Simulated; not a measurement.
Reactions of C2H8SSi, SMILES `CC[SiH2]S`.

Computed with an electronic-structure code on PBE0-D4/def2-TZVP structures; ΔE is electronic, products minus reactants. CCSD(T)/CBS is the MP2 limit (def2-TZVPP, def2-QZVPP) plus CCSD(T) − MP2 in def2-TZVPP, frozen cores. This one scheme is used for every species. Functionals use def2-TZVPP. Elements past krypton have def2 core potentials. For Br, Sb, Te outer-core shells are correlated without core-valence functions, which leaves a few kJ/mol of doubt a bond. Scalar relativity is left out up to krypton. Each species was taken in one conformer, which may not be the lowest.

```
                                                 reaction  CCSD(T)/CBS(def2) (kJ/mol)
              `CC[SiH2]S` + `C=N` → `C=N[SiH2]S` + ethane                           ?
  `CC[SiH2]S` + `BC[SiH2]Cl` → `S[SiH2]Cl` + `BC[SiH2]CC`                           2
                    `CC[SiH2]S` + NH₃ → `CC[SiH2]N` + H₂S                           ?
`CC[SiH2]S` + `FC1N[SiH2]1` → `CC[SiH2]F` + `SC1N[SiH2]1`                        -113
      `CC[SiH2]S` + `COC(C)=O` → `CCCC(=O)OC` + `[SiH3]S`                          35
  `CC[SiH2]S` + `N[SiH2]NCO` → `OCN[SiH2]S` + `CC[SiH2]N`                           6
                `CC[SiH2]S` + ethane → `CCC[SiH2]S` + CH₄                         -12
      `CC[SiH2]S` + `FB(Cl)Br` → `CC[SiH2]Br` + `FB(S)Cl`                         -39
  `CC[SiH2]S` + `CB(N)[TeH]` → `CC[SiH2][TeH]` + `CB(N)S`                         -17
`CC[SiH2]S` + `O[PH][SbH2]` → `CC[SiH2]PO` + `[SH][SbH2]`                           ?
```

(1) Fill in the missing values. (An estimate is asked.)

Largest T1 diagnostic: 0.014, for `O[PH][SbH2]`.

## Answers

(1) The calculation gave: `CC[SiH2]S` + `C=N` → `C=N[SiH2]S` + ethane: -44.8 kJ/mol; `CC[SiH2]S` + NH₃ → `CC[SiH2]N` + H₂S: +15.8 kJ/mol; `CC[SiH2]S` + `O[PH][SbH2]` → `CC[SiH2]PO` + `[SH][SbH2]`: +34.5 kJ/mol.

Wall times of runs on species here (3 to 17 atoms): PBE0-D4/def2-TZVPP single point (29 runs), 0.25 to 13 s each on 2 to 4 threads, plus one NVIDIA H100 GPU for 2 of the runs; PBE0-D4/def2-TZVP vibrational analysis (21 runs), 1.7 s to 5.1 min each on 2 to 4 threads, plus one NVIDIA H100 GPU for one of the runs. They ran on various AMD EPYC, Arm Neoverse and Intel Xeon processors (where recorded). Some hosts and some GPUs were shared, so the times are rough. The program was a development build.
